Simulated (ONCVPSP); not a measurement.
# Building the ONCV potential for europium (Eu) (PBEsol, scalar-relativistic).

ONCVPSP 4.0.1 was run on this input:

```
# ATOM AND REFERENCE CONFIGURATION
# atsym  z   nc   nv     iexc    psfile
  Eu 63.00    9    4  -116133      upf
#
#   n    l    f
    1    0    2.00
    2    0    2.00
    2    1    6.00
    3    0    2.00
    3    1    6.00
    3    2   10.00
    4    0    2.00
    4    1    6.00
    4    2   10.00
    4    3    7.00
    5    0    2.00
    5    1    6.00
    6    0    1.00
#
# PSEUDOPOTENTIAL AND OPTIMIZATION
# lmax
    3
#
#   l,   rc,      ep,       ncon, nbas, qcut
    0    2.45    0.00    4    8    4.80
    1    2.70    0.00    3    7    4.80
    2    2.15    0.36    4    8    5.00
    3    1.10    0.00    3    7   17.60
#
# LOCAL POTENTIAL
# lloc, lpopt,  rc(5),   dvloc0
    3    5    1.10    0.00
#
# VANDERBILT-KLEINMAN-BYLANDER PROJECTORs
# l, nproj, debl
    0    2    2.20
    1    2    1.70
    2    3    1.10
    3    0    0.90
#
# MODEL CORE CHARGE
# icmod, fcfact, rcfact
    3    4.75    1.35
#
# LOG DERIVATIVE ANALYSIS
# epsh1, epsh2, depsh
   -3.00    5.00    0.02
#
# OUTPUT GRID
# rlmax, drl
    6.00    0.01
#
# TEST CONFIGURATIONS
# ncnf
    4
# nvcnf
#   n    l    f
    4
    4    3    7.00
    5    0    2.00
    5    1    6.00
    6    0    2.00
#
    4
    4    3    7.00
    5    0    2.00
    5    1    6.00
    6    0    0.00
#
    4
    4    3    6.00
    5    0    2.00
    5    1    6.00
    6    0    0.00
#
    5
    4    3    6.00
    5    0    2.00
    5    1    6.00
    6    0    1.00
    5    2    1.00
#
```

Command:

```bash
oncvpsp.x < Eu.dat > Eu.out
```

The program printed (shortened: citation, most of the input echo, consistency checks and plot data are left out):

```
[... start of the log left out ...]

       1                       -9.724108     30.52  WARNING - GHOST(-)
   2   1       -1.103982       -1.101618     30.52

   3   2       -0.262484       -0.254763     95.08

 Testing for highly-localized positive-energy ghosts
       l    <radius>/rc     E Basis Diag.   E Cutoff

       2        0.216816        2.089147     95.08  WARNING - GHOST(+)

Test configuration 0

   n   l     f        eae           eps        diff
   1   0  2.0000-1777.09437540
   2   0  2.0000 -292.02239783
   2   1  6.0000 -260.22969729
   3   0  2.0000  -64.42861429
   3   1  6.0000  -54.53627658
   3   2 10.0000  -41.30782429
   4   0  2.0000  -12.96329649
   4   1  6.0000   -9.70928097
   4   2 10.0000   -5.17791923
   4   3  7.0000   -0.32902195   -0.32899783    2.41D-05
   5   0  2.0000   -1.87286379   -1.87286307    7.18D-07
   5   1  6.0000   -1.10398174   -1.10398228   -5.38D-07
   6   0  1.0000   -0.31316448   -0.31316363    8.50D-07

    Total energies and differences
      AE_ref= -1.08400815D+04  AE_tst= -1.08400815D+04  dif=  0.00D+00
      PS_ref= -9.64788204D+01  PS_tst= -9.64788204D+01  dif= -8.53D-14
      PSP excitation error=  8.53D-14

Test configuration 1

sratom123: lschfb convergence ERROR n,l,iter=   4   3   4
```

The run stopped because the all-electron bound-state solver failed for one shell.

The run took about 2.4 s on one core of a shared server CPU.
